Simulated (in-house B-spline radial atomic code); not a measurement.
Am. Computed with a B-spline radial atomic code. Model: all-electron spherical atom, spin shells full or empty, radial basis limit, no spin-orbit coupling, Breit or QED, empty-state partial waves extrapolated as (l+1/2)^-4, RPA, G0W0 and static COHSEX of the highest shell as one setting changes (uncorrelated shells keep exact exchange).

Empty levels are discrete states of a finite basis, so the steps are uneven.

Without the two-electron picture change, core correlation of heavy ions comes too large.

Given: element Am; charge 0; filled core Rn; hamiltonian one-electron scalar X2C; mean-field start PBE0; highest l of empty states 9; nuclear rms radius 5.9048 fm; lowest nl shells left uncorrelated 15; highest mean-field shell 7s down; box radius 40 bohr.

Shell: 5f 7 0, 7s 1 1 (electrons up and down).

| highest empty level kept (hartree) | RPA correlation energy (hartree) | G0W0 level (eV) | G0W0 minus most complete (meV) | COHSEX level (eV) | linearised minus solved G0W0 (meV) |
| --- | --- | --- | --- | --- | --- |
| 1 | -0.10288 | -5.5682 | 228.3 | -6.7478 | -3.5 |
| 2 | -0.15263 | -5.6755 | 121 | -6.9894 | -5 |
| 3.5 | -0.23629 | -5.7384 | 58.2 | -7.1056 | -6.1 |
| 6 | -0.27875 | -5.7665 | 30.1 | -7.1732 | -6.5 |
| 10 | -0.30357 | -5.7808 | 15.7 | -7.2147 | -6.7 |
| 18 | ? | ? | ? | ? | ? |
| 30 | -0.33581 | -5.7938 | 2.7 | -7.2625 | -6.9 |
| 60 | ? | ? | ? | ? | ? |
| 120 | -0.34522 | -5.7964 | 0.1 | -7.2713 | -7 |
| 250 | -0.34546 | -5.7965 | 0 | -7.2716 | -7 |
| 600 | -0.34553 | -5.7965 | 0 | -7.2718 | -7 |
| 2000 | -0.34556 | -5.7965 | 0 | -7.2719 | -7 |

Question: What follows for highest empty level kept = 60?

Answer: RPA correlation energy -0.34302 hartree; G0W0 level -5.7959 eV; G0W0 minus most complete 0.6 meV; COHSEX level -7.2695 eV; linearised minus solved G0W0 -7 meV.

Question: What follows for highest empty level kept = 18?

Answer: RPA correlation energy -0.3257 hartree; G0W0 level -5.79 eV; G0W0 minus most complete 6.5 meV; COHSEX level -7.2478 eV; linearised minus solved G0W0 -6.9 meV.

Time and hardware: 12 timed runs behind this needed 2.7 to 3.3 s of wall time each (median 3 s), on one thread of Arm Neoverse N1. The hosts were shared with other jobs.
